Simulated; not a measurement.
A nudged elastic band was laid between two geometries of C₂H₁₀AsNSi (15 atoms, charge 0, multiplicity 1).

Method: RKS B3LYP-D4/def2-SVP.

```
movable images  : 9
climbing image  : yes
spring          : 5.0 eV/Å²
optimiser       : quadratic models (default)
start path      : IDPP
force threshold : 0.03 eV/Å
iteration limit : 32
end points      : relaxed
```

Image 0:

```xyz
15
Properties=species:S:1:pos:R:3
C -1.602 0.749 1.267
Si -0.201 1.038 0.044
N 0.407 -0.486 -0.574
C 0.545 -1.643 0.307
As 1.458 -0.555 -2.121
H -2.394 0.123 0.824
H -1.252 0.264 2.191
H -2.050 1.717 1.549
H -0.680 1.831 -1.125
H 0.867 1.845 0.723
H -0.361 -1.771 0.923
H 1.409 -1.581 1.000
H 0.665 -2.569 -0.281
H 0.644 0.470 -2.916
H 2.521 0.516 -1.782
```

Image 10:

```xyz
15
Properties=species:S:1:pos:R:3
C -1.492 0.750 1.394
Si -0.063 1.037 0.204
N 0.342 -0.442 -0.644
C 0.343 -1.723 0.060
As 1.357 -0.419 -2.217
H -1.211 0.085 2.225
H -1.810 1.711 1.832
H -2.358 0.309 0.874
H -0.435 2.050 -0.827
H 1.100 1.591 0.975
H -0.562 -1.824 0.682
H 1.218 -1.870 0.726
H 0.334 -2.562 -0.656
H 0.668 0.800 -2.840
H 2.547 0.457 -1.761
```

(1) What changes between the two ends?

(2) What energy profile does the band end with?

(3) What is the geometry of the highest image?

(4) What are the harmonic wavenumbers there?

Results:

(1) No bond is made or broken. The dihedral H6–C1–Si2–N3 goes from -54 to 67°. The two ends are copies of one structure, up to a mirror image or an exchange of like atoms.

(2) The forces met the threshold. The highest image is number 5 of 0 to 10, 7.0 kJ/mol above the ends, which have the same energy within 2 meV. A vibrational analysis at the climbing image gives one clearly imaginary mode, 167i cm⁻¹: a first-order saddle point.

```
image  path coordinate (Å)  energy (kJ/mol)  dihedral H6–C1–Si2–N3 (°)
    0                 0.00              0.0                        -54
    1                 0.37              0.4                        -46
    2                 0.74              2.1                        -34
    3                 1.11              4.3                        -21
    4                 1.47              6.2                         -8
    5                 1.84              7.0                          5
    6                 2.33              5.8                         22
    7                 2.81              3.2                         39
    8                 3.29              1.2                         55
    9                 3.77              0.3                         64
   10                 4.26              0.0                         67
```

(3) 
```xyz
15
Properties=species:S:1:pos:R:3:forces:R:3
C -1.605 0.778 1.303 0.00 0.01 0.00
Si -0.036 1.012 0.272 0.01 0.00 -0.01
N 0.357 -0.451 -0.612 0.00 0.00 0.00
C 0.473 -1.715 0.113 0.00 0.00 0.00
As 1.271 -0.425 -2.247 0.00 0.01 0.01
H -1.969 -0.261 1.252 0.00 0.00 0.00
H -1.442 1.029 2.363 0.00 0.00 0.00
H -2.412 1.425 0.922 0.00 0.00 0.00
H -0.223 2.088 -0.742 0.00 0.00 0.00
H 1.088 1.435 1.174 0.00 0.00 0.00
H -0.336 -1.809 0.857 0.00 0.00 0.00
H 1.432 -1.832 0.658 0.00 0.00 0.00
H 0.377 -2.575 -0.572 0.00 0.00 0.00
H 0.527 0.777 -2.834 -0.01 0.00 0.00
H 2.474 0.474 -1.877 0.01 -0.01 0.00
```

(4) 167i, 47, 118, 139, 159, 199, 236, 290, 483, 548, 686, 733, 753, 793, 812, 846, 853, 927, 972, 1018, 1128, 1145, 1201, 1272, 1433, 1438, 1449, 1467, 1489, 2083, 2157, 2177, 2226, 2967, 3035, 3049, 3087, 3123, 3127 cm⁻¹.

Time of the run: 9.2 min on 2 threads of Arm Neoverse V1, on a shared host, peak memory 0.45 GiB.
